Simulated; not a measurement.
Reactions of `N[SiH2]C[SeH]`.

Gas-phase electronic energies from the program, PBE0-D4/def2-TZVP geometries. CBS: MP2 limit from def2 TZ/QZ plus the TZ coupled-cluster correction, frozen cores. This one scheme is used for every species. Functionals use def2-TZVPP. For Ga, Ge, Se outer-core shells are correlated without core-valence functions, which leaves a few kJ/mol of doubt a bond. Scalar relativity is left out up to krypton. One conformer a species, not always the lowest.

```json
{"reaction": "`N[SiH2]C[SeH]` + `[F][GaH2]` → `[F][GaH][SeH]` + `C[SiH2]N`", "HF/CBS(def2) (kJ/mol)": "-162", "ωB97M-V (kJ/mol)": "-149"}
{"reaction": "`N[SiH2]C[SeH]` + `OC1=NC1` → `[SeH]C1=NC1` + `N[SiH2]CO`", "HF/CBS(def2) (kJ/mol)": "61", "ωB97M-V (kJ/mol)": "55"}
{"reaction": "`N[SiH2]C[SeH]` + `N[SiH](N)Cl` → `N[SiH2]N[SiH](N)Cl` + `C[SeH]`", "HF/CBS(def2) (kJ/mol)": "-77", "ωB97M-V (kJ/mol)": "-70"}
{"reaction": "`N[SiH2]C[SeH]` + CH₃NH₂ → `NCC[SiH2]N` + H₂Se", "HF/CBS(def2) (kJ/mol)": "-3", "ωB97M-V (kJ/mol)": "-1"}
{"reaction": "`N[SiH2]C[SeH]` + `C=N` → `C=N[SiH2]N` + `C[SeH]`", "HF/CBS(def2) (kJ/mol)": "-59", "ωB97M-V (kJ/mol)": "-41"}
{"reaction": "`N[SiH2]C[SeH]` + `C[SiH2]O` → `C[SiH2]O[SiH2]N` + `C[SeH]`", "HF/CBS(def2) (kJ/mol)": "-151", "ωB97M-V (kJ/mol)": "-122"}
{"reaction": "`N[SiH2]C[SeH]` + `[F][GeH]([F])[F]` → `[F][Ge]([F])([F])[SeH]` + `C[SiH2]N`", "HF/CBS(def2) (kJ/mol)": "-101", "ωB97M-V (kJ/mol)": "-98"}
```

**Question.** Give the CCSD(T)/CBS values in the same order. (An estimate is asked.)

**Answer.** The calculation gave: -152, 52, -68, 1, -38, -121, -94 kJ/mol.

Largest T1 diagnostic: 0.014, for `[F][GaH2]`.

Wall-clock times of runs on species here (3 to 15 atoms): PBE0-D4/def2-TZVPP single point (19 runs), 0.56 to 5.5 s each on 2 to 4 threads, plus one NVIDIA H100 GPU for one of the runs; PBE0-D4/def2-TZVP vibrational analysis (15 runs), 4.5 s to 3.1 min each on 2 to 4 threads. They ran on various AMD EPYC, Arm Neoverse and Intel Xeon processors (where recorded). Some hosts and some GPUs were shared, so the times are rough. The program was a development build.
